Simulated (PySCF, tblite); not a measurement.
Isomers of C3H10NOSi2 (doublet state), one GFN2-xTB conformer each. Single-point energies are computed at B3LYP/pcH-1 (PySCF, gas phase, no added dispersion term), electronic only. GFN2-xTB treats the open shell by occupation alone, and not every SCF solution was tested for stability.

```
                        SMILES  GFN2-xTB relative energy (kcal/mol)
 C[C@@H]1[CH][Si@H](N[SiH3])O1                                 13.2
  C[C@@H]1C[Si@H]([N][SiH3])O1                                  5.4
       C[C]1C[Si@H](N[SiH3])O1                                  8.8
[CH2][C@@H]1C[Si@H](N[SiH3])O1                                 16.3
       C[C@H]1C[Si](N[SiH3])O1                                  0.0
```

Conformers: `[CH3:1][C@@H:2]1[CH:3][Si@H:4]([NH:5][SiH3:6])[O:7]1` (doublet state) with C3–Si4–N5–Si6 101°; `[CH3:1][C@@H:2]1[CH2:3][Si@H:4]([N:5][SiH3:6])[O:7]1` (doublet state) with C3–Si4–N5–Si6 101°; `[CH3:1][C:2]1[CH2:3][Si@H:4]([NH:5][SiH3:6])[O:7]1` (doublet state) with C3–Si4–N5–Si6 -58°; `[CH2:1][C@@H:2]1[CH2:3][Si@H:4]([NH:5][SiH3:6])[O:7]1` (doublet state) with H–C1–C2–C3 80° and -93°, C3–Si4–N5–Si6 -57°; `[CH3:1][C@H:2]1[CH2:3][Si:4]([NH:5][SiH3:6])[O:7]1` (doublet state) with C3–Si4–N5–Si6 69°.

Problem. What does B3LYP/pcH-1 give for the same structures?

Solution. 
```csv
SMILES,B3LYP/pcH-1 E (Eh),B3LYP/pcH-1 (kcal/mol),GFN2-xTB (kcal/mol),point group
C[C@H]1C[Si](N[SiH3])O1,-829.36395,0.0,0.0,C1
C[C]1C[Si@H](N[SiH3])O1,-829.35694,4.4,8.8,C1
C[C@@H]1[CH][Si@H](N[SiH3])O1,-829.34514,11.8,13.2,C1
[CH2][C@@H]1C[Si@H](N[SiH3])O1,-829.34168,14.0,16.3,C1
C[C@@H]1C[Si@H]([N][SiH3])O1,-829.32405,25.0,5.4,C1
```

Both levels put the same isomer lowest; measured from each level's own lowest isomer, the values differ by up to 19.6 kcal/mol (C[C@@H]1C[Si@H]([N][SiH3])O1: 5.4 against 25.0). As drawn, the lowest has an N–H bond, which the highest lacks. Neighbours under 5.0 kcal/mol apart (C[C@H]1C[Si](N[SiH3])O1 and C[C]1C[Si@H](N[SiH3])O1; C[C@@H]1[CH][Si@H](N[SiH3])O1 and [CH2][C@@H]1C[Si@H](N[SiH3])O1) can change places with a better method, another conformer or zero-point energy.

Problem. What happens when harmonic zero-point energies from GFN2-xTB frequencies are added?

Solution. 
| SMILES | ZPE (kcal/mol) | electronic (kcal/mol) | with ZPE (kcal/mol) |
| --- | --- | --- | --- |
| C[C@H]1C[Si](N[SiH3])O1 | 78.9 | 0.0 | 0.0 |
| C[C]1C[Si@H](N[SiH3])O1 | 75.2 | 4.4 | 0.8 |
| C[C@@H]1[CH][Si@H](N[SiH3])O1 | 75.3 | 11.8 | 8.2 |
| [CH2][C@@H]1C[Si@H](N[SiH3])O1 | 74.7 | 14.0 | 9.8 |
| C[C@@H]1C[Si@H]([N][SiH3])O1 | 76.3 | 25.0 | 22.5 |

The zero-point energies span 4.2 kcal/mol. The order is unchanged.

Problem. As an exercise, what shares would exp(−E/RT) give at 500 K from these electronic energies alone (no entropy, no degeneracies)?

Solution. RT = 0.994 kcal/mol: C[C@H]1C[Si](N[SiH3])O1 98.8 %, C[C]1C[Si@H](N[SiH3])O1 1.2 %, C[C@@H]1[CH][Si@H](N[SiH3])O1 under 0.1 %, [CH2][C@@H]1C[Si@H](N[SiH3])O1 under 0.1 %, C[C@@H]1C[Si@H]([N][SiH3])O1 under 0.1 %.

Wall-clock times with 17 atoms in the input: PySCF (5 runs), 48 s to 2 min each. They ran on one thread of various AMD EPYC and Arm Neoverse processors. The times give a sense of scale. The hosts were shared with other jobs.
